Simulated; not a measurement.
Reactions of C$_{2}$H$_{4}$OSi, SMILES `C#C[SiH2]O`.

Gas-phase electronic energies from the program, PBE0-D4/def2-TZVP geometries. CCSD(T)/CBS adds triple-zeta CCSD(T) − MP2 to the extrapolated MP2 energy (def2 sets, frozen cores). This one scheme is used for every species, atoms too. Open shells (•) are unrestricted, without spin–orbit coupling. Spin–orbit coupling would lower the free atoms: a little for C, O, Si. One conformer a species, not always the lowest.

```
                                         reaction  HF/CBS(def2) (kJ/mol)  CCSD(T)/CBS(def2) (kJ/mol)
`C#C[SiH2]O` + `CC(O)O` → `C#COC(C)O` + `O[SiH3]`                    130                         140
            `C#C[SiH2]O` + H₂ → `C#C[SiH3]` + H₂O                     68                          71
          `C#C[SiH2]O` + BH₃ → `B[SiH2]O` + `C#C`                     76                          66
  `C#C[SiH2]O` + `FCCl` → `O[SiH2]C(F)Cl` + `C#C`                     68                          54
            `C#C[SiH2]O` → `[OH]`• + `C#C[SiH2]`•                    400                         544
          `C#C[SiH2]O` + NH₃ → `C#C[SiH2]N` + H₂O                     49                          40
            `C#C[SiH2]O` → 2 C• + 4 H• + O• + Si•                   2322                        3196
                 `C#C[SiH2]O` → `C#CO` + `[SiH2]`                    453                         467
                  `C#C[SiH2]O` → `C#C` + `O[SiH]`                    225                         226
                    `C#C[SiH2]O` → `C1=C[SiH2]O1`                     48                          34
```

Largest T1 diagnostic: 0.030, for `C#C[SiH2]`•, so its coupled-cluster energy is less sure.

Wall-clock times of runs on species here (2 to 12 atoms): PBE0-D4/def2-TZVP relaxation (19 runs), 0.15 to 37 s each; PBE0-D4/def2-TZVP vibrational analysis (19 runs), 0.15 s to 6.3 min each. They ran on 2 to 4 threads of various AMD EPYC, Arm Neoverse and Intel Xeon processors (where recorded). Some hosts were shared with other jobs. The program was a development build.
